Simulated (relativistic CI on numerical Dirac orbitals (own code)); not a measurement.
Electric-dipole lines of At⁵⁷⁺

Computed by Dirac-Coulomb-Breit CI, orbitals from a KLI potential per configuration, QED by a radiative potential, unscaled Slater integrals (own radial code, finite nucleus).

CI space (outside the closed core [Ne]): 3s²3p⁶3d¹⁰, 3s²3p⁶3d⁹4s, 3s²3p⁶3d⁹4p, 3s²3p⁶3d⁹4d, 3s²3p⁵3d¹⁰4s, 3s²3p⁶3d⁹4f, 3s²3p⁵3d¹⁰4p, 3s²3p⁶3d⁸4s², 3s²3p⁵3d¹⁰4d, 3s²3p⁶3d⁸4s4p, 3s3p⁶3d¹⁰4s, 3s²3p⁶3d⁹5s, 3s²3p⁵3d¹⁰4f, 3s²3p⁶3d⁸4p², 3s²3p⁶3d⁸4s4d, 3s²3p⁶3d⁹5p. Levels of other configurations are missing.

| λ vac (nm) | Lower | Upper | A (s⁻¹) | log gf | S velocity/length |
| --- | --- | --- | --- | --- | --- |
| 0.36443 | 3s²3p⁶3d¹⁰ ¹S0 [1] | 3s²3p⁵3d¹⁰4d ¹P°1 [70] | 2.26e+14 | 0.13 | 0.97 |
| 0.39290 | 3s²3p⁶3d¹⁰ ¹S0 [1] | 3s²3p⁶3d⁹4f ¹P°1 [59] | 7.94e+14 | 0.74 | 0.96 |
| 0.40849 | 3s²3p⁶3d¹⁰ ¹S0 [1] | 3s²3p⁶3d⁹4f ³D°1 [51] | 3.86e+14 | 0.46 | 0.95 |
| 1.0832 | 3s²3p⁶3d⁹4p ³F°4 [10] | 3s²3p⁶3d⁹5s ³D3 [84] | 1.10e+13 | 0.13 | 1.00 |
| 2.0718 | 3s²3p⁶3d⁹4p ³F°3 [5] | 3s²3p⁵3d¹⁰4p ³D2 [39] | 2.92e+12 | -0.03 | 0.93 |
| 2.0736 | 3s²3p⁶3d⁹4s ³D3 [2] | 3s²3p⁵3d¹⁰4s ³P°2 [27] | 2.99e+12 | -0.02 | 0.93 |
| 3.0735 | 3s²3p⁶3d⁹4p ³P°2 [4] | 3s²3p⁶3d⁹4d ³F3 [21] | 9.60e+11 | -0.02 | 1.03 |
| 3.0829 | 3s²3p⁶3d⁹4p ³F°3 [5] | 3s²3p⁶3d⁹4d ³F3 [21] | 1.25e+12 | 0.09 | 0.97 |
| 3.0964 | 3s²3p⁶3d⁹4p ³P°2 [4] | 3s²3p⁶3d⁹4d ³D2 [20] | 1.69e+12 | 0.08 | 0.97 |
| 3.1155 | 3s²3p⁶3d⁹4p ³F°2 [8] | 3s²3p⁶3d⁹4d ³G3 [31] | 2.14e+12 | 0.34 | 1.04 |
| 3.1205 | 3s²3p⁶3d⁹4p ³F°3 [5] | 3s²3p⁶3d⁹4d ³G4 [19] | 2.13e+12 | 0.45 | 1.04 |
| 3.5896 | 3s²3p⁶3d⁹4s ³D3 [2] | 3s²3p⁶3d⁹4p ³D°3 [13] | 8.47e+11 | 0.06 | 0.97 |
| 3.6142 | 3s²3p⁶3d⁹4s ¹D2 [3] | 3s²3p⁶3d⁹4p ³D°3 [13] | 6.41e+11 | -0.06 | 1.02 |
| 3.6422 | 3s²3p⁶3d⁹4s ¹D2 [3] | 3s²3p⁶3d⁹4p ¹P°1 [12] | 1.36e+12 | -0.09 | 0.94 |
| 3.6532 | 3s²3p⁶3d⁹4s ³D2 [7] | 3s²3p⁶3d⁹4p ³F°3 [16] | 1.43e+12 | 0.30 | 1.04 |
| 3.6568 | 3s²3p⁶3d⁹4s ³D3 [2] | 3s²3p⁶3d⁹4p ³F°4 [10] | 1.42e+12 | 0.41 | 1.04 |
| 3.6577 | 3s²3p⁶3d⁹4s ¹D2 [3] | 3s²3p⁶3d⁹4p ¹D°2 [11] | 1.12e+12 | 0.05 | 0.97 |
| 5.4180 | 3s²3p⁶3d⁹4p ³D°3 [13] | 3s²3p⁶3d⁹4d ³F4 [26] | 3.87e+11 | 0.19 | 1.03 |
| 5.4375 | 3s²3p⁶3d⁹4p ³F°3 [16] | 3s²3p⁶3d⁹4d ³G4 [34] | 5.16e+11 | 0.31 | 1.06 |
| 5.4424 | 3s²3p⁶3d⁹4p ³F°4 [10] | 3s²3p⁶3d⁹4d ³G5 [23] | 5.10e+11 | 0.40 | 1.08 |

Terms are leading LS components. Brackets give the number of a level in order of energy, since labels repeat. The list gives strong lines, with weight on those to low levels, among the lowest 200 of 455 levels, so that lines to higher ones, which can be the strongest, are missing. Levels whose partners in the same complex of configurations lie outside the list can be far off, and so can their lines. Rates are taken at the computed energies, electric ones in the length gauge. A velocity-to-length ratio far from 1 marks an uncertain rate.

At this charge energies of transitions that change n are usually good to better than 1 %, and those within a shell (Δn = 0) to a few per cent.

LS names give the leading component of a level, which can be under half, so a name can repeat, a term be missing and a line seem to break the LS rules.

Timing: the run behind this took 1 s of wall time on one thread (processor not recorded).
